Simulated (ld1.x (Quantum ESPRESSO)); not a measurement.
curium (Cm): TM pseudisation with PBE, scalar-relativistic reference atom.

The input file (ld1.x (Quantum ESPRESSO) 7.5):

```
&input
   title='Cm', zed=96., rel=1, dft='PBE', iswitch=3,
   config='[Rn] 5f6 6d2 7s2 7p0',
   nld=4, rlderiv=2.70, eminld=-6.0, emaxld=5.0, deld=0.02
 /
 &inputp
   pseudotype=2, tm=.true., lloc=0,
   nlcc=.true., rcore=0.65,
   file_pseudopw='Cm.UPF', file_wfcaegen='ae.wfc', file_wfcncgen='nc.wfc', file_beta='beta', file_chi='chi'
 /
4
6P  2  1   6.00   0.00  2.05  2.05  0.0
6D  3  2   2.00   0.00  2.50  2.50  0.0
5F  4  3   6.00   0.00  1.05  1.05  0.0
6S  1  0   2.00   0.00  1.30  1.30  0.0
 &test
   configts(1)='5f6 6s2 6p6 6d2 7s2 7p0'
 /
```

Command:

```bash
ld1.x < Cm.in > Cm.out
```

Output (shortened: banner, matrices, multipoles, cross overlaps and the repeated all-electron block are left out):

```
Program LD1 v.7.5
     --------------------------- All-electron run ----------------------------

     Cm
     scalar relativistic calculation

     atomic number is 96.00
     dft =PBE   lsd =0 sic =0 latt =0  beta=0.20 tr2=1.0E-14
     Exchange-correlation= PBE
                           (   1   4   3   4   0   0   0)
     mesh =1295 r(mesh) = 100.54967 a.u. xmin = -7.00 dx = 0.01250
     1 Ry =  13.60569312 eV, c = 137.03599908

     n l     nl                  e(Ry)          e(Ha)          e(eV)
     1 0     1S 1( 2.00)     -9480.6465     -4740.3232   -128990.7664
     2 0     2S 1( 2.00)     -1802.5719      -901.2859    -24525.2400
     2 1     2P 1( 6.00)     -1472.1526      -736.0763    -20029.6563
     3 0     3S 1( 2.00)      -461.8446      -230.9223     -6283.7164
     3 1     3P 1( 6.00)      -371.1415      -185.5707     -5049.6369
     4 0     4S 1( 2.00)      -121.1117       -60.5559     -1647.8089
     4 1     4P 1( 6.00)       -91.5641       -45.7820     -1245.7929
     3 2     3D 1(10.00)      -298.0707      -149.0354     -4055.4591
     5 0     5S 1( 2.00)       -27.9043       -13.9522      -379.6575
     5 1     5P 1( 6.00)       -18.5725        -9.2863      -252.6923
     4 2     4D 1(10.00)       -63.7732       -31.8866      -867.6792
     6 0     6S 1( 2.00)        -4.3595        -2.1798       -59.3143
     5 2     5D 1(10.00)        -9.2586        -4.6293      -125.9701
     4 3     4F 1(14.00)       -34.9707       -17.4853      -475.8001
     6 1     6P 1( 6.00)        -2.0844        -1.0422       -28.3600
     5 3     5F 1( 6.00)        -0.7786        -0.3893       -10.5933
     6 2     6D 1( 2.00)        -0.2113        -0.1056        -2.8746
     7 0     7S 1( 2.00)        -0.3634        -0.1817        -4.9447
     7 1     7P 1( 0.00)        -0.0872        -0.0436        -1.1869

     final scf error:  6.9E-15 reached in  34 iterations

     Etot =  -62450.854584 Ry,  -31225.427292 Ha, -849687.162742 eV

     Ekin =   75031.947480 Ry,   37515.973740 Ha, 1020861.651836 eV
     Encl = -159493.120601 Ry,  -79746.560300 Ha,-2170014.454124 eV
     Eh   =   23029.723977 Ry,   11514.861989 Ha,  313335.357140 eV
     Exc  =   -1019.405441 Ry,    -509.702720 Ha,  -13869.717594 eV

     normalization and overlap integrals

     s(1S/1S) =  1.000000  <r> =   0.0128  <r2> =    0.0002  r(max) =   0.0075
     s(2S/2S) =  1.000000  <r> =   0.0536  <r2> =    0.0034  r(max) =   0.0450
     s(2P/2P) =  1.000000  <r> =   0.0506  <r2> =    0.0031  r(max) =   0.0392
     s(3S/3S) =  1.000000  <r> =   0.1385  <r2> =    0.0220  r(max) =   0.1285
     s(3P/3P) =  1.000000  <r> =   0.1439  <r2> =    0.0240  r(max) =   0.1318
     s(4S/4S) =  1.000000  <r> =   0.2986  <r2> =    0.1006  r(max) =   0.2860
     s(4P/4P) =  1.000000  <r> =   0.3237  <r2> =    0.1189  r(max) =   0.3082
     s(3D/3D) =  1.000000  <r> =   0.1312  <r2> =    0.0201  r(max) =   0.1079
     s(5S/5S) =  1.000000  <r> =   0.6125  <r2> =    0.4192  r(max) =   0.5831
     s(5P/5P) =  1.000000  <r> =   0.6916  <r2> =    0.5365  r(max) =   0.6526
     s(4D/4D) =  1.000000  <r> =   0.3351  <r2> =    0.1291  r(max) =   0.3082
     s(6S/6S) =  1.000000  <r> =   1.3298  <r2> =    1.9741  r(max) =   1.2191
     s(5D/5D) =  1.000000  <r> =   0.8019  <r2> =    0.7294  r(max) =   0.7303
     s(4F/4F) =  1.000000  <r> =   0.3275  <r2> =    0.1249  r(max) =   0.2653
     s(6P/6P) =  1.000000  <r> =   1.6500  <r2> =    3.0643  r(max) =   1.4706
     s(5F/5F) =  1.000000  <r> =   1.1791  <r2> =    1.6884  r(max) =   0.9032
     s(6D/6D) =  1.000000  <r> =   2.8885  <r2> =   10.0463  r(max) =   2.1397
     s(7S/7S) =  1.000000  <r> =   3.6757  <r2> =   15.3081  r(max) =   3.1524
     s(7P/7P) =  1.000000  <r> =   5.7182  <r2> =   37.8494  r(max) =   4.5867

     ------------------------ End of All-electron run ------------------------

     --------------------- Generating NC pseudopotential ---------------------

      Generating local pot.: lloc=0, matching radius rcloc =   1.3000

      Computing core charge for nlcc:

       r > 0.65 : true rho core
       r < 0.65 : rho core = a sin(br)/r    a=  74.81  b=   3.40

      Integrated core pseudo-charge :  27.85

      Wfc   6P  rcut= 2.035  Using Troullier-Martins method

      Wfc   6D  rcut= 2.486  Using Troullier-Martins method

      Wfc   5F  rcut= 1.063  Using Troullier-Martins method

     ------------------- End of pseudopotential generation -------------------

     Computing logarithmic derivative in   2.69641
     Computing logarithmic derivative in   2.69641
     Computing the partial wave expansion
       no projector for channel:   0
     R is outside the sphere for l=    1 j= 0.00
     R is outside the sphere for l=    2 j= 0.00
     R is outside the sphere for l=    3 j= 0.00

     ---------------------- Testing the pseudopotential ----------------------

     Cm
     scalar relativistic calculation

     atomic number is 96.00   valence charge is 18.00
     dft =PBE   lsd =0 sic =0 latt =0  beta=0.20 tr2=1.0E-14
     mesh =1295 r(mesh) = 100.54967 xmin = -7.00 dx = 0.01250

     n l     nl             e AE (Ry)        e PS (Ry)    De AE-PS (Ry)
     4 3     5F   1( 6.00)       -0.77859       -0.77840       -0.00019
     1 0     6S   1( 2.00)       -4.35952       -4.35959        0.00006
     2 1     6P   1( 6.00)       -2.08442       -2.08443        0.00001
     3 2     6D   1( 2.00)       -0.21128       -0.21128       -0.00000
     2 0     7S   1( 2.00)       -0.36343       -0.37025        0.00683  !
     3 1     7P   1( 0.00)       -0.08724       -0.08880        0.00156

     eps = 7.0E-15  iter = 14

     Etot =  -62450.854584 Ry,  -31225.427292 Ha, -849687.162742 eV
     Etotps =  -270.236481 Ry,    -135.118240 Ha,   -3676.754624 eV

     Ekin =     117.403608 Ry,      58.701804 Ha,    1597.357467 eV
     Encl =    -381.796220 Ry,    -190.898110 Ha,   -5194.602200 eV
     Ehrt =     168.991615 Ry,      84.495808 Ha,    2299.248056 eV
     Ecxc =    -105.728932 Ry,     -52.864466 Ha,   -1438.515397 eV
     (Ecc =     -77.930357 Ry,     -38.965178 Ha,   -1060.296519 eV)
     Epseu=     -69.106553 Ry,     -34.553276 Ha,    -940.242550 eV

     ---------------------- End of pseudopotential test ----------------------
```

ld1.x takes every shell without a wave as core, so the model core holds the 7s electrons as well and exchange and correlation see them twice. This cancels in the reference configuration, but the file is broken for other ones, and its errors say nothing about a proper core correction.

Generation and configuration tests took about 2.2 s on one core of a shared server CPU.

Transferability test of the new file with ld1.x, input:

```
&input
   title='Cm', zed=96., rel=1, dft='PBE', iswitch=2,
   config='[Rn] 5f6 6d2 7s2 7p0'
 /
 &test
   file_pseudo='Cm.UPF', nconf=8,
   configts(1)='5f6 6s2 6p6 6d2 7s2 7p0',
   configts(2)='5f7 6s2 6p6 6d1 7s2 7p0',
   configts(3)='5f7 6s2 6p6 6d1 7s1 7p0',
   configts(4)='5f7 6s2 6p6 6d1 7s0 7p0',
   configts(5)='5f6 6s2 6p6 6d2 7s1 7p0',
   configts(6)='5f6 6s2 6p6 6d1 7s2 7p0',
   configts(7)='5f7 6s2 6p6 6d1.5 7s1.5 7p0',
   configts(8)='5f7 6s2 6p6 6d0 7s2 7p1'
 /
```

```bash
ld1.x < Cm.test.in > Cm.test.out
```

Pseudopotential blocks of its output, shortened (energy terms left out):

```
     ---------------------- Testing the pseudopotential ----------------------

     n l     nl             e AE (Ry)        e PS (Ry)    De AE-PS (Ry)
     4 3     5F   1( 6.00)       -0.77859       -0.77840       -0.00019
     1 0     6S   1( 2.00)       -4.35952       -4.35959        0.00006
     2 1     6P   1( 6.00)       -2.08442       -2.08443        0.00001
     3 2     6D   1( 2.00)       -0.21128       -0.21128       -0.00000
     2 0     7S   1( 2.00)       -0.36343       -0.37025        0.00683  !
     3 1     7P   1( 0.00)       -0.08724       -0.08880        0.00156

     eps = 7.8E-15  iter = 14

     Etot =  -62450.854585 Ry,  -31225.427292 Ha, -849687.162748 eV
     Etotps =  -270.236480 Ry,    -135.118240 Ha,   -3676.754622 eV

     ---------------------- End of pseudopotential test ----------------------

          ---------------------- Testing the pseudopotential ----------------------

     n l     nl             e AE (Ry)        e PS (Ry)    De AE-PS (Ry)
     4 3     5F   1( 7.00)       -0.49976       -0.48987       -0.00989  !
     1 0     6S   1( 2.00)       -4.11977       -4.12161        0.00184
     2 1     6P   1( 6.00)       -1.90726       -1.91008        0.00281
     3 2     6D   1( 1.00)       -0.14747       -0.15202        0.00455
     2 0     7S   1( 2.00)       -0.33269       -0.33923        0.00654  !
     3 1     7P   1( 0.00)       -0.08176       -0.08222        0.00046

     eps = 2.7E-15  iter = 14

     Etot =  -62451.317564 Ry,  -31225.658782 Ha, -849693.461907 eV
     Etotps =  -270.687259 Ry,    -135.343630 Ha,   -3682.887780 eV
     dEtot_ae =      -0.462980 Ry
     dEtot_ps =      -0.450779 Ry,   Delta E=      -0.012201 Ry

     ---------------------- End of pseudopotential test ----------------------

          ---------------------- Testing the pseudopotential ----------------------

     n l     nl             e AE (Ry)        e PS (Ry)    De AE-PS (Ry)
     4 3     5F   1( 7.00)       -0.97118       -0.97519        0.00401
     1 0     6S   1( 2.00)       -4.59271       -4.60775        0.01504  !
     2 1     6P   1( 6.00)       -2.37968       -2.39490        0.01522  !
     3 2     6D   1( 1.00)       -0.57550       -0.59606        0.02057  !
     2 0     7S   1( 1.00)       -0.72665       -0.75372        0.02707  !
     3 1     7P   1( 0.00)       -0.40269       -0.42466        0.02197  !

     eps = 4.6E-15  iter = 21

     Etot =  -62450.792676 Ry,  -31225.396338 Ha, -849686.320443 eV
     Etotps =  -270.145637 Ry,    -135.072818 Ha,   -3675.518630 eV
     dEtot_ae =       0.061908 Ry
     dEtot_ps =       0.090844 Ry,   Delta E=      -0.028935 Ry

     ---------------------- End of pseudopotential test ----------------------

          ---------------------- Testing the pseudopotential ----------------------

     n l     nl             e AE (Ry)        e PS (Ry)    De AE-PS (Ry)
     4 3     5F   1( 7.00)       -1.51824       -1.53369        0.01545  !
     1 0     6S   1( 2.00)       -5.14254       -5.16790        0.02535  !
     2 1     6P   1( 6.00)       -2.92535       -2.95077        0.02542  !
     3 2     6D   1( 1.00)       -1.06752       -1.10246        0.03494  !
     2 0     7S   1( 0.00)       -1.16813       -1.21542        0.04729  !
     3 1     7P   1( 0.00)       -0.77348       -0.82133        0.04785  !

     eps = 2.2E-15  iter =  9

     Etot =  -62449.849555 Ry,  -31224.924777 Ha, -849673.488621 eV
     Etotps =  -269.164266 Ry,    -134.582133 Ha,   -3662.166397 eV
     dEtot_ae =       1.005030 Ry
     dEtot_ps =       1.072215 Ry,   Delta E=      -0.067185 Ry

     ---------------------- End of pseudopotential test ----------------------

          ---------------------- Testing the pseudopotential ----------------------

     n l     nl             e AE (Ry)        e PS (Ry)    De AE-PS (Ry)
     4 3     5F   1( 6.00)       -1.26017       -1.27385        0.01369  !
     1 0     6S   1( 2.00)       -4.84165       -4.85428        0.01263  !
     2 1     6P   1( 6.00)       -2.56644       -2.57787        0.01143  !
     3 2     6D   1( 2.00)       -0.65856       -0.67181        0.01325  !
     2 0     7S   1( 1.00)       -0.77231       -0.79783        0.02552  !
     3 1     7P   1( 0.00)       -0.42345       -0.44446        0.02101  !

     eps = 8.1E-15  iter = 17

     Etot =  -62450.291133 Ry,  -31225.145566 Ha, -849679.496592 eV
     Etotps =  -269.656996 Ry,    -134.828498 Ha,   -3668.870340 eV
     dEtot_ae =       0.563452 Ry
     dEtot_ps =       0.579484 Ry,   Delta E=      -0.016032 Ry

     ---------------------- End of pseudopotential test ----------------------

          ---------------------- Testing the pseudopotential ----------------------

     n l     nl             e AE (Ry)        e PS (Ry)    De AE-PS (Ry)
     4 3     5F   1( 6.00)       -1.37055       -1.37146        0.00091
     1 0     6S   1( 2.00)       -4.95441       -4.95808        0.00367
     2 1     6P   1( 6.00)       -2.66851       -2.67322        0.00470
     3 2     6D   1( 1.00)       -0.72758       -0.73521        0.00763  !
     2 0     7S   1( 2.00)       -0.82060       -0.83939        0.01879  !
     3 1     7P   1( 0.00)       -0.45223       -0.46730        0.01507  !

     eps = 4.5E-16  iter = 17

     Etot =  -62450.394428 Ry,  -31225.197214 Ha, -849680.901994 eV
     Etotps =  -269.772323 Ry,    -134.886162 Ha,   -3670.439441 eV
     dEtot_ae =       0.460157 Ry
     dEtot_ps =       0.464157 Ry,   Delta E=      -0.004000 Ry

     ---------------------- End of pseudopotential test ----------------------

          ---------------------- Testing the pseudopotential ----------------------

     n l     nl             e AE (Ry)        e PS (Ry)    De AE-PS (Ry)
     4 3     5F   1( 7.00)       -0.47073       -0.46311       -0.00762  !
     1 0     6S   1( 2.00)       -4.08909       -4.09198        0.00289
     2 1     6P   1( 6.00)       -1.87956       -1.88283        0.00326
     3 2     6D   1( 1.50)       -0.13271       -0.13781        0.00510  !
     2 0     7S   1( 1.50)       -0.32241       -0.33022        0.00781  !
     3 1     7P   1( 0.00)       -0.07908       -0.08010        0.00102

     eps = 8.1E-15  iter = 15

     Etot =  -62451.223931 Ry,  -31225.611966 Ha, -849692.187964 eV
     Etotps =  -270.592320 Ry,    -135.296160 Ha,   -3681.596074 eV
     dEtot_ae =      -0.369347 Ry
     dEtot_ps =      -0.355840 Ry,   Delta E=      -0.013506 Ry

     ---------------------- End of pseudopotential test ----------------------

          ---------------------- Testing the pseudopotential ----------------------

     n l     nl             e AE (Ry)        e PS (Ry)    De AE-PS (Ry)
     4 3     5F   1( 7.00)       -0.69333       -0.67695       -0.01638  !
     1 0     6S   1( 2.00)       -4.31887       -4.31671       -0.00215
     2 1     6P   1( 6.00)       -2.09690       -2.09715        0.00026
     3 2     6D   1( 0.00)       -0.27773       -0.28195        0.00422
     2 0     7S   1( 2.00)       -0.43213       -0.43757        0.00545  !
     3 1     7P   1( 1.00)       -0.14302       -0.13910       -0.00393

     eps = 1.2E-15  iter = 16

     Etot =  -62451.218355 Ry,  -31225.609178 Ha, -849692.112097 eV
     Etotps =  -270.582116 Ry,    -135.291058 Ha,   -3681.457236 eV
     dEtot_ae =      -0.363770 Ry
     dEtot_ps =      -0.345636 Ry,   Delta E=      -0.018135 Ry

     ---------------------- End of pseudopotential test ----------------------
```
